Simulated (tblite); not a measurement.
C6H13N3Si.
Atom-mapped SMILES: `[CH3:1][c:2]1[n:3][n:4][c:5]([SiH3:6])[n:7]1[CH:8]([CH3:9])[CH3:10]` (hydrogens: H11, H12, H13 on C1; H14, H15, H16 on Si6; H17 on C8; H18, H19, H20 on C9; H21, H22, H23 on C10)

Computed geometry: GFN2-xTB, gas phase.

List the bond lengths, angles and torsions at this level.

```csv
bond,length (Å),order
C1–C2,1.482,single
C2–N3,1.305,aromatic
N3–N4,1.338,aromatic
N4–C5,1.306,aromatic
C5–Si6,1.871,single
C5–N7,1.374,aromatic
N7–C8,1.448,single
"C8–C9, C8–C10",1.528,single
C2–N7,1.369,aromatic
"C1–H11, C1–H12, C1–H13",1.088,single
"Si6–H14, Si6–H15",1.470,single
Si6–H16,1.453,single
C8–H17,1.097,single
C9–H18 and 5 like bonds,1.087,single
```

Bonds in one row agree within 0.01 Å and their mean is given. Orders are formal, as drawn. A selection of angles:
```csv
angle,degrees
C2–C1–H11,110.8
C2–C1–H13,107.5
H11–C1–H12,109.0
C1–C2–N3,122.9
C1–C2–N7,127.4
N3–C2–N7,109.7
C2–N3–N4,108.3
N3–N4–C5,108.5
N4–C5–Si6,122.2
N4–C5–N7,109.4
Si6–C5–N7,128.5
C5–Si6–H14,108.4
C5–Si6–H15,108.6
H14–Si6–H15,107.9
H14–Si6–H16,111.9
C5–N7–C8,124.7
C2–N7–C5,104.1
C2–N7–C8,131.2
N7–C8–C9,112.4
N7–C8–H17,105.3
C9–C8–C10,111.8
C9–C8–H17,108.2
C8–C9–H18,111.4
C8–C9–H19,109.3
H18–C9–H19,108.2
H18–C9–H20,109.1
```

Torsions: C5–N7–C8–C9 132° (anticlinal). The mirror-image conformer, all signs reversed, is as good.

Of the pairs four or more bonds apart, Si6···H17 is among the closest relative to their van der Waals radii: 2.75 Å, 83 % of the sum of Bondi's values. The 5 C–N bonds span 1.305 Å (C2–N3, aromatic) to 1.448 Å (N7–C8, drawn single), a spread of 0.143 Å. The 3 C–C bonds span 1.482 Å (C1–C2, drawn single) to 1.529 Å (C8–C10, drawn single), a spread of 0.047 Å. Si6 (SiH3 silicon) is tetrahedral (angles from 107.9° to 111.9°). N7 (pyrrole-type nitrogen) is planar (angles 131.2°, 124.7° and 104.1°, sum 359.9°, 0.02 Å off the plane of its three neighbours). The 5-membered ring C2–N3–N4–C5–N7 has internal angles of 104.1° to 109.7° (sum 540°, against 540° for a flat polygon); it is planar, 0.00 Å rms from its mean plane, widest ring torsion 0°.

Point group: C1 (no symmetry element, even within 0.4 Å). Its GFN2-xTB frequencies are all real (lowest 53 cm⁻¹). One conformer, not necessarily the lowest.

Wall-clock times with 23 atoms in the input: GFN2-xTB geometry optimisation, 0.78 s; GFN2-xTB harmonic vibrations run, 1.2 s. They ran on one thread of Arm Neoverse V1. Each time covers all that its run computed. The hosts were shared with other jobs.
